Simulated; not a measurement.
Reactions of CH6AlBSSe, SMILES `B[Se][CH2][AlH][SH]`.

Calculated with an electronic-structure code (gas phase, PBE0-D4/def2-TZVP geometries, no zero-point term in ΔE). CCSD(T)/CBS adds triple-zeta CCSD(T) − MP2 to the extrapolated MP2 energy (def2 sets, frozen cores). This one scheme is used for every species, atoms too. Functionals use def2-TZVPP. B3LYP here is the variant with VWN-RPA as its local correlation; programs differ in this. Open shells (•) are unrestricted, without spin–orbit coupling. Spin–orbit coupling would lower the free atoms: a little for Al, B, C, S; clearly for Se. Bonds to Se are less sure, by a few kJ/mol each and by 10 to 20 or more in all where they break to atoms, as the def2 sets lack core-valence functions. Scalar relativity is left out up to krypton. Each species was taken in one conformer, which may not be the lowest. Close contacts that the SMILES don't draw, and that count in the energies: H···Al 1.94 Å in `B[Se][AlH][CH3]`.

```tsv
reaction	PBE0-D4 (eV)	MP2/CBS(def2) (eV)	B3LYP-D4 (eV)	CCSD(T)/CBS(def2) (eV)
`B[Se][CH2][AlH][SH]` → Al• + B• + C• + 6 H• + S• + Se•	37.13	37.54	36.93	37.10
`B[Se][CH2][AlH][SH]` + `CC` → `B[Se]CC` + `[CH3][AlH][SH]`	0.13	0.10	0.07	0.11
`B[Se][CH2][AlH][SH]` + H₂ → `B[Se]C` + `[AlH2][SH]`	0.01	0.10	-0.07	0.02
`B[Se][CH2][AlH][SH]` + H₂ → `B[SeH]` + `[CH3][AlH][SH]`	-0.47	-0.37	-0.53	-0.45
`B[Se][CH2][AlH][SH]` + `C=C` → `B[Se]C=C` + `[CH3][AlH][SH]`	0.03	0.04	-0.02	0.07
`B[Se][CH2][AlH][SH]` + `CNC` → `C[N](C)[AlH][SH]` + `B[Se]C`	-0.67	-0.74	-0.81	-0.73
`B[Se][CH2][AlH][SH]` + `C[SiH3]` → `C[SiH2][CH2][AlH][SH]` + `B[SeH]`	-0.39	-0.38	-0.42	-0.39
`B[Se][CH2][AlH][SH]` + `[CH3][AlH2]` → `B[Se][AlH][CH3]` + `[CH3][AlH][SH]`	-1.65	-1.70	-1.56	-1.65
`B[Se][CH2][AlH][SH]` + CH₄ → `B[Se]C` + `[CH3][AlH][SH]`	0.24	0.26	0.18	0.24
`B[Se][CH2][AlH][SH]` + `C=N` → `C=[N][AlH][SH]` + `B[Se]C`	-0.53	-0.56	-0.68	-0.54
```

Largest T1 diagnostic: 0.018, for Al•.

Wall-clock times of runs on species here (2 to 14 atoms): PBE0-D4/def2-TZVPP single point (19 runs), 0.05 to 16 s each on 2 to 4 threads, plus one NVIDIA H100 GPU for one of the runs; PBE0-D4/def2-TZVP vibrational analysis (14 runs), 0.15 s to 3.3 min each on 2 to 4 threads. They ran on various AMD EPYC and Arm Neoverse processors (where recorded). Some hosts and some GPUs were shared, so the times are rough. The program was a development build.
